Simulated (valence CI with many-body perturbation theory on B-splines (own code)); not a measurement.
**E1 line list for Mc I**

Computed by relativistic CI+MBPT: five valence electrons over a frozen Dirac-Fock core [Rn] 5f14 6d10, a basis of 9 s, 9 p, 8 d, 6 f, 3 g, 1 h functions for each j, with the one-electron correlation potential Σ1 (screened to all orders), the two-electron term Σ2, the three-electron term Σ3, Breit, model QED; selected single and double excitations, second order for the rest, scaled by the run's own slope (own B-spline code, finite nucleus).

Mean errors against measured p-block spectra of neutral and singly charged atoms are about 60 cm⁻¹ for light ones, 150 cm⁻¹ for heavy ones and 200 to 350 for 6p and 7p shells, the worst levels three or four times that.

Lines 1 to 31 of 31 in falling wavelength, among levels below 4.650 eV, chosen from the strongest by gf and those to the six lowest levels. Wavelengths and rates use the calculated energies, so an error of 300 cm⁻¹ moves a line at 42360 Å by 13 % and its rate by three times that or more. Electric multipoles are in the length gauge, E1 and E2 with the static RPA response of the core. Weak lines are less certain than strong ones. Lines between different terms over intervals too small for the method are left out, as are lines whose strength nearly cancels. The highest levels of a list are the least certain.

Levels are named by their leading jj configuration (3d3/2^4 stands for four electrons in 3d with j = 3/2), which in mixed levels can hold well under half, so a name can repeat and another be missing.

```csv
λ vac (Å),Upper,Lower,A (s⁻¹),log gf,Branch %
42360,(7s^2 7p1/2^2 9s) J=1/2,(7s^2 7p1/2^2 8p3/2) J=3/2,1.80e+06,-0.01,8.6
41510,(7s^2 7p1/2^2 10s) J=1/2,(7s^2 7p1/2^2 9p1/2) J=1/2,1.35e+06,-0.16,17.3
37700,(7s^2 7p1/2^2 9p1/2) J=1/2,(7s^2 7p1/2^2 9s) J=1/2,2.53e+06,0.03,54.1
25330,(7s^2 7p1/2^2 9p3/2) J=3/2,(7s^2 7p1/2^2 9s) J=1/2,4.87e+06,0.27,33.8
24690,(7s^2 7p1/2^2 9p1/2) J=1/2,(7s^2 7p1/2^2 7d3/2) J=3/2,1.92e+06,-0.45,41.2
21870,(7s^2 7p1/2^2 7d3/2) J=3/2,(7s^2 7p1/2^2 8p1/2) J=1/2,4.79e+06,0.14,15.3
20510,(7s^2 7p1/2^2 9p3/2) J=3/2,(7s^2 7p1/2^2 7d5/2) J=5/2,9.65e+05,-0.61,6.7
18710,(7s^2 7p1/2^2 9p3/2) J=3/2,(7s^2 7p1/2^2 7d3/2) J=3/2,7.84e+04,-1.78,0.5
17300,(6f5/2 7s^2 7p1/2^2) J=5/2,(7s^2 7p1/2^2 7d5/2) J=5/2,1.01e+06,-0.57,6.3
17290,(6f7/2 7s^2 7p1/2^2) J=7/2,(7s^2 7p1/2^2 7d5/2) J=5/2,1.52e+07,0.74,100.0
16750,(7s^2 7p1/2^2 9s) J=1/2,(7s^2 7p1/2^2 8p1/2) J=1/2,4.59e+06,-0.41,21.8
16000,(6f5/2 7s^2 7p1/2^2) J=5/2,(7s^2 7p1/2^2 7d3/2) J=3/2,1.51e+07,0.54,93.7
15960,(7s^2 7p1/2^2 10p1/2) J=1/2,(7s^2 7p1/2^2 9s) J=1/2,1.42e+05,-1.96,8.2
14570,(7s^2 7p1/2^2 8d3/2) J=3/2,(7s^2 7p1/2^2 8p3/2) J=3/2,1.40e+06,-0.75,9.4
14110,(7s^2 7p1/2^2 8d5/2) J=5/2,(7s^2 7p1/2^2 8p3/2) J=3/2,6.76e+06,0.08,8.9
13470,(7s^2 7p1/2^2 10s) J=1/2,(7s^2 7p1/2^2 8p3/2) J=3/2,2.62e+05,-1.85,3.4
13050,(7s^2 7p1/2^2 10p1/2) J=1/2,(7s^2 7p1/2^2 7d3/2) J=3/2,3.26e+05,-1.78,18.9
12120,(7s^2 7p1/2^2 8p1/2) J=1/2,(7s^2 7p1/2^2 8s) J=1/2,1.74e+07,-0.12,100.0
9549,(7s^2 7p1/2^2 8d3/2) J=3/2,(7s^2 7p1/2^2 8p1/2) J=1/2,1.42e+06,-1.11,9.5
9065,(7s^2 7p1/2^2 10s) J=1/2,(7s^2 7p1/2^2 8p1/2) J=1/2,1.86e+06,-1.34,23.8
8431,(7s^2 7p1/2^2 8p3/2) J=3/2,(7s^2 7p1/2^2 8s) J=1/2,3.61e+07,0.19,100.0
5954,(7s^2 7p1/2^2 8s) J=1/2,(7s^2 7p1/2^2 7p3/2) J=3/2,6.75e+07,-0.14,100.0
5926,(7s^2 7p1/2^2 9p1/2) J=1/2,(7s^2 7p1/2^2 8s) J=1/2,2.18e+05,-2.64,4.7
5504,(7s^2 7p1/2^2 9p3/2) J=3/2,(7s^2 7p1/2^2 8s) J=1/2,8.51e+06,-0.81,59.0
4881,(7s^2 7p1/2^2 10p1/2) J=1/2,(7s^2 7p1/2^2 8s) J=1/2,3.70e+04,-3.58,2.1
3376,(7s^2 7p1/2^2 7d3/2) J=3/2,(7s^2 7p1/2^2 7p3/2) J=3/2,2.65e+07,-0.74,84.7
3324,(7s^2 7p1/2^2 7d5/2) J=5/2,(7s^2 7p1/2^2 7p3/2) J=3/2,1.48e+08,0.17,99.9
3224,(7s^2 7p1/2^2 9s) J=1/2,(7s^2 7p1/2^2 7p3/2) J=3/2,1.47e+07,-1.34,69.6
2815,(7s^2 7p1/2^2 8d3/2) J=3/2,(7s^2 7p1/2^2 7p3/2) J=3/2,1.07e+07,-1.29,71.8
2798,(7s^2 7p1/2^2 8d5/2) J=5/2,(7s^2 7p1/2^2 7p3/2) J=3/2,6.90e+07,-0.31,90.9
2772,(7s^2 7p1/2^2 10s) J=1/2,(7s^2 7p1/2^2 7p3/2) J=3/2,3.66e+06,-2.07,46.9
```

**Question.** How does gf follow from A for the line at 2815 Å?

**Answer.** gf = 1.4992 × (2J+1)_upper × A / σ², with σ = 35518 cm⁻¹ and 2J+1 = 4: gf = 0.0510.

Timing: the run behind this took 4.5 min of wall time on one thread of Intel Xeon at 2.3 GHz. The host was shared with other jobs, which can slow a run.
